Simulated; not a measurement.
Spin states of [AlH3]+, started from a rough parent molecule geometry. Each multiplicity (2, 4) was relaxed separately, from its own PBE0/def2-TZVP geometry; that of the doublet:

```xyz
4

Al    -0.0587     0.3127    -0.0568
H      0.5434    -0.8549     0.9765
H     -0.3400     1.8111    -0.3294
H     -0.1447    -1.2689    -0.5903
```

Charge 1. Energies are electronic, without zero-point terms. Only these multiplicities were tried. The multiplicity alone is fixed; the spatial state is the one that the search reached.

Problem. Which multiplicity is lowest with frozen-core CCSD(T)/def2-TZVP (unrestricted), and by how much?

Solution. Doublet < quartet. The doublet lies lowest; the quartet follows 68.0 kcal/mol above it.

```tsv
state	ΔE (kcal/mol)	<S²> of the reference	point group	bonding	Hessian
doublet	0.0	0.78	C2v	same bonds, planar with angles of 65°, 148° and 148°	minimum
quartet	68.0	3.78	C3v	same bonds, pyramidal, angles summing to 208°	minimum
```

- doublet: distances Al1–H2 1.673 Å, Al1–H3 1.546 Å, Al1–H4 1.673 Å; angles at Al1 65, 148, 148°.
- quartet: distances Al1–H2 1.796 Å, Al1–H3 1.795 Å, Al1–H4 1.795 Å; angles at Al1 69, 69, 69°.
